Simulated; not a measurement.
Al(F)(Et)(OH) (C₂H₆AlFO), SMILES C[CH2][Al]([F])[OH].

The structure is a stationary point at B3LYP-D3(BJ)/def2-SVP. The values are those of a single conformer.

Two levels are set side by side: PBE/def2-SVPD and CAM-B3LYP/def2-SVPD. Energy differences of separate SCF runs at the same geometry; the states with an electron removed or added have multiplicity 2 and 2. Differences are taken from unrounded values.

```csv
quantity,CAM-B3LYP,PBE,PBE minus CAM-B3LYP
vertical ionisation energy (eV),10.68,10.14,-0.54
vertical singlet–triplet gap (eV),6.41,5.74,-0.67
```
